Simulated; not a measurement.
The numbers below are computed, except where a source is named.
Pa IV, configuration [Rn] 7s2 (not the ground configuration). Level of theory: Dirac Kohn-Sham, PBE, spin-unpolarised, spherical densities, finite nucleus; Fermi nuclear charge, rms radius 5.6995 fm (a radial shooting solver on a logarithmic mesh with Libxc functionals).

Unscreened Slater integrals over Kohn-Sham orbitals (eV). Large and small components are both included.

F0(7s1/2,7s1/2): 7.7833
F0(7s1/2,6p3/2): 9.2175
G1(7s1/2,6p3/2): 1.1705
F0(7s1/2,6p1/2): 9.3873
G1(7s1/2,6p1/2): 0.79759
F0(7s1/2,6s1/2): 9.5180
G0(7s1/2,6s1/2): 0.50354
F0(6p3/2,6p3/2): 13.613
F2(6p3/2,6p3/2): 7.4914
F0(6p3/2,6p1/2): 14.313
G2(6p3/2,6p1/2): 7.4776
F0(6p3/2,6s1/2): 14.840
G1(6p3/2,6s1/2): 8.9749
F0(6p1/2,6p1/2): 15.196
F0(6p1/2,6s1/2): 15.877
G1(6p1/2,6s1/2): 10.947
F0(6s1/2,6s1/2): 16.693

The run behind this took 0.26 s of wall time on one thread (processor not recorded).
